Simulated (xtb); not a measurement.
xtb input:

```bash
xtb mol.xyz --gfn 2 --sp --chrg -1 --uhf 0
```
mol.xyz:
```
4

F     -0.22002645    -1.07656163     0.55314274
O      0.12486585     1.04975779    -0.56703464
H      1.05379305     1.18859440    -0.36058135
H     -0.07248177     0.10239789    -0.08142613
```

Task: Which total energy does the run end on?

Result: -10.01467 Eh (GFN2-xTB).

It need not be the lowest isomer of its formula.
